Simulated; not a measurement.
The numbers below are computed, except where a source is named.
Species: Cn0.8+. Configuration: [Rn] 5f14 6d9.2 7s2 (fractional occupations, a model configuration).

Level of theory: Dirac Kohn-Sham, PBEsol, spin-unpolarised, spherical densities, finite nucleus; open shells are shared between the two j in proportion to 2j + 1; Fermi nuclear charge, rms radius 6.07 fm (estimated from 0.836 A^(1/3) + 0.57 fm) (a radial shooting solver on a logarithmic mesh with Libxc functionals).

Energy parts (eV):
part                       energy
total                 -1288321.50
kinetic                1838074.48
electron-nucleus      -3566588.07
Hartree                 459026.74
exchange-correlation    -18834.65

Orbitals (lengths in bohr, moments of r in powers of bohr; <r^-3> diverges for s and p1/2):
| orbital | occ. | eigenvalue (eV) | <r^-3> |
|---|---|---|---|
| 1s1/2 | 2 | -191285.5 | - |
| 2s1/2 | 2 | -38860.22 | - |
| 2p1/2 | 2 | -37903.04 | - |
| 2p3/2 | 4 | -27068.23 | 74090 |
| 3s1/2 | 2 | -10407.47 | - |
| 3p1/2 | 2 | -9928.107 | - |
| 3p3/2 | 4 | -7310.321 | 20140 |
| 3d3/2 | 4 | -6546.667 | 3650 |
| 3d5/2 | 6 | -6099.079 | 2428 |
| 4s1/2 | 2 | -2970.451 | - |
| 4p1/2 | 2 | -2733.900 | - |
| 4p3/2 | 4 | -1988.699 | 5901 |
| 4d3/2 | 4 | -1617.736 | 1047 |
| 4d5/2 | 6 | -1497.328 | 670.6 |
| 4f5/2 | 6 | -1010.338 | 182.5 |
| 4f7/2 | 8 | -974.9357 | 165.2 |
| 5s1/2 | 2 | -771.4577 | - |
| 5p1/2 | 2 | -665.3798 | - |
| 5p3/2 | 4 | -452.0533 | 1681 |
| 5d3/2 | 4 | -296.8552 | 269.1 |
| 5d5/2 | 6 | -266.6631 | 168.6 |
| 6s1/2 | 2 | -143.4571 | - |
| 6p1/2 | 2 | -105.3188 | - |
| 5f5/2 | 6 | -84.0314 | 33.76 |
| 5f7/2 | 8 | -77.7098 | 29.98 |
| 6p3/2 | 4 | -61.2713 | 322.4 |
| 6d3/2 | 3.68 | -18.4910 | 31.61 |
| 7s1/2 | 2 | -16.6108 | - |
| 6d5/2 | 5.52 | -15.1203 | 18.12 |

The highest occupied level is 6d5/2 at -15.120 eV. Summed over all electrons, <r^2> = 71.20 bohr^2, which gives a Langevin (diamagnetic) susceptibility term of -56.4 x 10^-6 cm^3/mol. The electron density at the nucleus is 3.493e+07 e/bohr^3.

Cost: the run behind this needed 0.22 s of wall time on one thread (processor not recorded).
